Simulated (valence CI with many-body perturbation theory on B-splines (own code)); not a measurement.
Values are calculated unless marked as measured or tabulated.
**Db LXXIII: magnetic and hyperfine properties of the levels**

Level of theory: relativistic CI+MBPT: five valence electrons over a frozen Dirac-Fock core [Ar] 3d10, a basis of 11 s, 11 p, 10 d, 8 f, 5 g, 2 h functions for each j, with the one-electron correlation potential Σ1, the two-electron term Σ2, the three-electron term Σ3, Breit, model QED; selected CI, second order for the rest, scaled by the run's own slope (own B-spline code, finite nucleus).

The last digits are not significant, and no measured levels were compared; by estimate large intervals hold to a few tenths of a per cent, small ones and those within an open d or f shell to about a per cent. Among the levels kept, up to 2200 cm⁻¹ of a level comes from second order outside the variational space, and about a tenth of that is noise between levels of different J, which matters for small intervals.

A/g_I is the dipole constant over the nuclear g factor μ/I (μ in nuclear magnetons, uniformly magnetised nucleus), B/Q the quadrupole constant per barn. Both hold the static response of the core; the bare values leave it out. Large factors of s and p1/2 electrons are usually good to 5 to 10 %; those of open d and f shells near neutrality can be off by tens of per cent, and small factors of p3/2, d and f electrons come from cancelling terms and can be off by a factor of two or in sign, in half-filled shells by more. B is blank for J = 1/2, where it vanishes, and for nearly pure S terms. Energies count from the lowest level.

Levels are named by their leading jj configuration (3d3/2^4 stands for four electrons in 3d with j = 3/2), which in mixed levels can hold well under half, so a name can repeat and another be missing. Letters in brackets count levels of one name in rising energy.

```tsv
Level	E (Ry)	g	A/g_I (MHz)	A/g_I bare	B/Q (MHz/b)	B/Q bare
(4s^2 4p1/2^2 4p3/2) J=3/2	0.000	1.329	230000	221000	523000	511000
(4s^2 4p1/2^2 4d3/2) J=3/2	19.886	0.783	123000	124000	98900	98000
(4s^2 4p1/2^2 4d5/2) J=5/2	29.892	1.191	45100	45800	78200	76800
(4s^2 4p1/2 4p3/2^2) J=3/2	46.948	1.456	-743000	-730000	21400	20900
(4s^2 4p1/2 4p3/2^2) J=5/2	47.526	1.184	1200000	1170000	-1760	-1700
(4s^2 4p1/2 4p3/2^2) J=1/2	48.398	0.647	5110000	4990000		
(4s^2 4p1/2^2 4f5/2) J=5/2	51.319	0.847	33600	36300	15600	12700
(4s^2 4p1/2^2 4f7/2) J=7/2	54.449	1.133	14200	15800	6840	1990
(4s 4p1/2^2 4p3/2^2) J=5/2	61.024	1.457	2700000	2630000	60700	59400
(4s 4p1/2^2 4p3/2^2) J=1/2	62.878	2.009	1.24e+07	1.20e+07		
(4s 4p1/2^2 4p3/2^2) J=3/2	63.000	1.177	-2130000	-2080000	-40200	-39400
(4s^2 4p1/2 4p3/2 4d3/2) J=5/2 [a]	66.671	0.958	904000	883000	-46200	-44500
(4s^2 4p1/2 4p3/2 4d3/2) J=3/2 [a]	66.797	0.888	861000	842000	-310000	-303000
(4s^2 4p1/2 4p3/2 4d3/2) J=1/2 [a]	66.799	0.191	2200000	2150000		
(4s^2 4p1/2 4p3/2 4d3/2) J=7/2	67.337	1.008	881000	860000	609000	597000
(4s^2 4p1/2 4p3/2 4d3/2) J=5/2 [b]	69.145	1.138	-232000	-227000	563000	551000
(4s^2 4p1/2 4p3/2 4d3/2) J=3/2 [b]	69.454	1.185	-17200	-18400	43400	41800
(4s^2 4p1/2 4p3/2 4d3/2) J=1/2 [b]	69.533	1.672	1890000	1840000		
(4s^2 4p1/2 4p3/2 4d5/2) J=7/2 [a]	75.727	1.304	-440000	-430000	568000	555000
(4s^2 4p1/2 4p3/2 4d5/2) J=9/2	76.438	1.176	669000	653000	595000	582000
(4s^2 4p1/2 4p3/2 4d5/2) J=3/2 [a]	76.605	1.320	-936000	-913000	-211000	-206000
(4s^2 4p1/2 4p3/2 4d5/2) J=5/2 [a]	76.838	1.104	1000000	979000	-380000	-372000
(4s^2 4p1/2 4p3/2 4d5/2) J=5/2 [b]	77.911	1.294	-507000	-495000	-12300	-11700
(4s^2 4p1/2 4p3/2 4d5/2) J=7/2 [b]	78.138	1.134	813000	794000	-47200	-45800
(4s^2 4p1/2 4p3/2 4d5/2) J=3/2 [b]	78.451	0.936	1620000	1590000	52300	51300
(4s^2 4p1/2 4p3/2 4d5/2) J=1/2	78.592	1.216	-1700000	-1650000		
(4s 4p1/2^2 4p3/2 4d3/2) J=5/2 [a]	80.674	1.238	2050000	2000000	178000	174000
(4s 4p1/2^2 4p3/2 4d3/2) J=3/2 [a]	80.737	1.242	972000	946000	9400	8480
(4s 4p1/2^2 4p3/2 4d3/2) J=1/2 [a]	80.787	2.280	6640000	6470000		
(4s 4p1/2^2 4p3/2 4d3/2) J=7/2	81.345	1.214	1970000	1920000	600000	588000
(4s 4p1/2^2 4p3/2 4d3/2) J=3/2 [b]	82.451	1.005	1040000	1010000	-279000	-273000
(4s 4p1/2^2 4p3/2 4d3/2) J=5/2 [b]	82.999	0.924	-940000	-917000	356000	349000
(4s 4p1/2^2 4p3/2 4d3/2) J=1/2 [b]	83.094	0.541	2110000	2060000		
(4s^2 4p1/2 4d3/2^2) J=5/2	87.042	0.758	1070000	1040000	33000	32200
(4s^2 4p1/2 4d3/2^2) J=1/2	89.293	0.642	5090000	4970000		
(4s 4p1/2^2 4p3/2 4d5/2) J=9/2	89.562	1.329	1520000	1480000	597000	584000
(4s^2 4p1/2 4d3/2^2) J=3/2	89.827	0.806	-888000	-863000	-14900	-14500
(4s 4p1/2^2 4p3/2 4d5/2) J=5/2 [a]	90.732	1.362	2430000	2370000	-302000	-296000
(4s 4p1/2^2 4p3/2 4d5/2) J=7/2 [a]	91.294	1.257	716000	699000	321000	314000
(4s 4p1/2^2 4p3/2 4d5/2) J=3/2 [a]	91.492	1.110	-1540000	-1500000	-296000	-289000
```

Run time: the calculation behind this needed 5.2 min (wall time) on one thread of Intel Xeon Platinum 8488C (Sapphire Rapids). The host was shared with other jobs.
